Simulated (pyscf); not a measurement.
Elementary routes open to F–GeH(F)–GeH₃ (SMILES [F][GeH]([F])[GeH3]) in the gas phase (singlet surface):
A. F–GeH₃ (SMILES [F][GeH3]) + F–GeH: (SMILES [F][GeH]) [singlet] (Ge–Ge, F–Ge broken; F–Ge formed)
B. GeH₄ (SMILES [GeH4]) + F–Ge:–F (SMILES [F][Ge][F]) [singlet] (Ge–Ge, Ge–H broken; Ge–H formed)

Optimised with ωB97X-D3(BJ)/def2-SVP in PySCF.

Task: Rank the routes by free-energy barrier at 1200 K, lowest first, for ωB97M-D3(BJ)/def2-TZVP energies (ideal gas, 1 atm, RRHO with modes under 100 cm⁻¹ raised to 100, one conformer, R ln 2 for chiral ones without a mode under 150 cm⁻¹).

Result: A (41.3 kcal/mol), B (55.7 kcal/mol)

Route A is the fastest of these, ahead of the next by 14.3 kcal/mol. The most stable products are those of B (ΔG = -26.3 kcal/mol), whose barrier is 14.3 kcal/mol higher: the kinetic and the thermodynamic product differ. At 298 K A is still the fastest. A: On the product side the descent ends in an adduct with a F–Ge contact (not fully relaxed), 14.3 kcal/mol under the separated species and 13.4 kcal/mol under the saddle at ωB97X-D3(BJ)/def2-TZVP. B: On the product side the descent ends in a complex, 4.4 kcal/mol under the separated species and 41.6 kcal/mol under the saddle at ωB97X-D3(BJ)/def2-TZVP. Only these routes are compared; each barrier is that of the saddle found, and lower ones may exist. Elements up to Kr have no core potential and no relativistic terms here.
